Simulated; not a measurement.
Results of a calculation; reference values are marked as such.
Species: Cm IV. Configuration: [Rn] 5f7 (the NIST ground configuration). Code: a radial shooting solver on a logarithmic mesh with Libxc functionals. Model: scalar-relativistic Kohn-Sham, BLYP, spin-polarised, spherical densities, finite nucleus; open shells are filled with parallel spins first (spin-orbit coupling, left out, can overturn this in heavy ions); Fermi nuclear charge, rms radius 5.8153 fm.

Unscreened Slater integrals over Kohn-Sham orbitals (eV). They are taken over the spin-up orbitals. Empty in this configuration: 7s.

\begin{tabular}{lr}
integral & value \\ \hline
F0(5f,5f) & 20.827 \\
F2(5f,5f) & 10.345 \\
F4(5f,5f) & 6.7436 \\
F6(5f,5f) & 4.9457 \\
F0(5f,6p) & 16.755 \\
F2(5f,6p) & 7.4976 \\
G2(5f,6p) & 4.9723 \\
G4(5f,6p) & 3.6753 \\
F0(5f,6s) & 19.220 \\
G3(5f,6s) & 6.1136 \\
F0(5f,5d) & 24.342 \\
F2(5f,5d) & 11.558 \\
F4(5f,5d) & 7.4492 \\
G1(5f,5d) & 13.738 \\
G3(5f,5d) & 8.4923 \\
G5(5f,5d) & 6.0622 \\
F0(5f,7s) & 9.9262 \\
G3(5f,7s) & 0.68298 \\
F0(6p,6p) & 14.907 \\
F2(6p,6p) & 8.1700 \\
F0(6p,6s) & 16.271 \\
G1(6p,6s) & 10.086 \\
F0(6p,5d) & 18.181 \\
F2(6p,5d) & 6.0548 \\
G1(6p,5d) & 1.7485 \\
G3(6p,5d) & 1.6803 \\
F0(6p,7s) & 9.5266 \\
G1(6p,7s) & 1.1038 \\
F0(6s,6s) & 18.305 \\
F0(6s,5d) & 21.531 \\
G2(6s,5d) & 3.7192 \\
F0(6s,7s) & 9.7984 \\
G0(6s,7s) & 0.47475 \\
F0(5d,5d) & 30.341 \\
F2(5d,5d) & 16.071 \\
F4(5d,5d) & 10.962 \\
F0(5d,7s) & 10.263 \\
G2(5d,7s) & 0.42482 \\
F0(7s,7s) & 7.9613 \\
\end{tabular}

Derived for the open shells (J is the average intra-shell exchange parameter used in DFT+U). 5f: F4/F2 = 0.652, F6/F2 = 0.478, J = (286 F2 + 195 F4 + 250 F6)/6435 = 0.8563 eV.

Timing: the run behind this needed 0.45 s of wall time on one thread (processor not recorded).
